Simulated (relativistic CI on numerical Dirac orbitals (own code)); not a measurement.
Rf LXXVIII: sensitivity of the levels to the model

Base calculation: Dirac-Coulomb-Breit CI, separate exchange-only KLI orbitals for each configuration, model QED (radiative potential, 1s self-energy scaled to tabulated hydrogen-like ionisation energies), unscaled Slater integrals.

CI space (outside the closed core [Ne]): 3s2 3p6 3d9, 3s2 3p5 3d10, 3s 3p6 3d10, 3s2 3p6 3d8 4s, 3s2 3p6 3d8 4p, 3s2 3p4 3d10 4s, 3s2 3p6 3d8 4d, 3s2 3p5 3d9 4s, 3s2 3p6 3d8 4f, 3s2 3p4 3d10 4p, 3s2 3p6 3d7 4s2, 3s2 3p5 3d9 4p, 3s2 3p4 3d10 4d, 3s2 3p6 3d7 4s 4p, 3s 3p5 3d10 4s, 3s2 3p5 3d9 4d, 3s2 3p6 3d7 4s 4d, 3s2 3p6 3d8 5s, 3s2 3p6 3d7 4p2, 3s 3p5 3d10 4p, 3s2 3p5 3d9 4f, 3s2 3p5 3d8 4s2, 3s 3p6 3d9 4s, 3s2 3p6 3d8 5p, 3s2 3p6 3d7 4p 4d, 3s 3p5 3d10 4d, 3s2 3p6 3d8 5d, 3s2 3p5 3d8 4s 4p, 3s2 3p6 3d8 5f, 3s2 3p6 3d8 5g, 3p6 3d10 4s, 3s2 3p6 3d7 4d2, 3s 3p6 3d9 4p, 3s2 3p5 3d8 4s 4d, 3s2 3p5 3d8 4p2, 3s2 3p4 3d9 4s2. Levels of other configurations are missing.

Variants: (1) one mean potential for all configurations. Shifts of the energy above 3s2 3p6 3d9 2D_5/2, in eV, for the lowest level and the first level of each name with at least 55 % of one term (blank where a level changes its place among those of its configuration and J or its character, or is not in the variant):

| Level | Base | Δ(1) |
| --- | --- | --- |
| 3s2 3p6 3d9 2D_5/2 | 0.00 | 0.00 |
| 3s2 3p6 3d9 2D_3/2 | 337.56 | +0.01 |
| 3s2 3p5 3d10 2P°_3/2 | 949.98 | -0.65 |
| 3s2 3p5 3d10 2P°_1/2 | 2748.08 | -0.66 |
| 3s 3p6 3d10 2S_1/2 | 3172.84 | -0.49 |
| 3s2 3p6 3d8 4s 4F_9/2 | 3536.69 | -0.98 |
| 3s2 3p6 3d8 4s 2F_7/2 | 3541.91 | -0.97 |
| 3s2 3p6 3d8 4s 2S_1/2 | 3587.40 | -1.03 |
| 3s2 3p6 3d8 4p 2P°_1/2 | 3764.70 | -1.18 |
| 3s2 3p6 3d8 4s 4F_7/2 | 3874.21 | -0.73 |
| 3s2 3p6 3d8 4s 4F_5/2 | 3875.86 | -0.73 |
| 3s2 3p6 3d8 4s 2G_9/2 | 3895.40 | -0.74 |
| 3s2 3p6 3d8 4s 2G_7/2 | 3897.02 | -0.74 |
| 3s2 3p6 3d8 4s 2P_1/2 | 3902.51 | -0.76 |
| 3s2 3p6 3d8 4p 2H°_9/2 | 4072.51 | -0.88 |
| 3s2 3p6 3d8 4s 4F_3/2 | 4221.00 | -0.50 |
| 3s2 3p6 3d8 4p 4G°_11/2 | 4370.50 | -0.86 |
| 3s2 3p6 3d8 4p 4F°_9/2 | 4374.51 | -0.91 |
| 3s2 3p5 3d9 4s 4F°_9/2 | 4456.45 | -2.13 |
| 3s2 3p5 3d9 4s 2F°_7/2 | 4463.76 | -2.12 |
| 3s2 3p5 3d9 4s 4D°_7/2 | 4500.29 | -2.16 |
| 3s2 3p5 3d9 4s 2P°_1/2 | 4520.06 | -2.20 |

At this charge energies of transitions that change n are usually good to better than 1 %, and those within a shell (Δn = 0) to a few per cent.

Ionisation energy from the two ground configurations alone: base 10359.7 eV. The NIST ASD value (theoretical) is 10360 eV.

LS names give the leading component of a level, which can be under half, so a name can repeat, a term be missing and a line seem to break the LS rules.

Time and hardware: of two timed runs behind this, the shorter took 4.9 s of wall time and the longer 5.5 s, on one thread (processor not recorded).
